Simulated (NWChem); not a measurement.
|  | SMILES | formula | geometry optimised at |
|---|---|---|---|
| A | [NH2][Ta](=[O])([OH])[OH] | TaNH4O3 | PBE0/def2-SVP |
| B | c1ccc2[nH]nnc2c1 | C6H5N3 | PBE0/def2-SVP |
| C | [NH]=[Mo](=[O])([OH])[F] | MoNH2O2F | PBE0/def2-SVP |
| D | [HfH4] | HfH4 | PBE-D3(BJ)/def2-SVP |

Task: Rank by dipole moment, lowest first, as NWChem gives it at revPBE/def2-SVP; def2 core potentials past Kr. Flexible species stand in one conformer each, which need not be the lowest.

Result: D (0.00 D), A (1.53 D), C (3.01 D), B (3.85 D)
